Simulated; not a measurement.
Program: an electronic-structure code. Geometries: PBE0-D4/def2-TZVP. ΔE: electronic, gas phase. CBS: MP2 limit from def2 TZ/QZ plus the TZ coupled-cluster correction, frozen cores. This one scheme is used for every species. Functionals use def2-TZVPP. Each species was taken in one conformer, which may not be the lowest.

Consider the redistribution: `C=CCB(Cl)Cl` + `OC1BC1` → `OB(Cl)Cl` + `C=CCC1BC1`.

```
             level  ΔE (kJ/mol)
            r2SCAN       -176.0
SCS-MP2/def2-TZVPP       -183.1
```

Q: What does CCSD(T)/CBS give? (Estimate.)

A: Computed: -179.0 kJ/mol. The listed levels differ from it by 3.0, -4.1 kJ/mol.

Largest T1 diagnostic among the species: 0.011.

From PBE to PBE0 (25 % exact exchange), in def2-TZVPP and without D4, ΔE moves by −5.9 kJ/mol.

CCSD(T)/CBS has its own doubt, a few kJ/mol and more with outer-core shells, so smaller differences from it don't rank the levels.

Wall times of runs on species here: CCSD(T)/def2-TZVPP single point (4 runs), 4.5 s to 21 min each. They ran on 2 to 4 threads of various AMD EPYC and Arm Neoverse processors, plus one NVIDIA H100 GPU for one of the runs. Shared hosts and GPUs; development build.
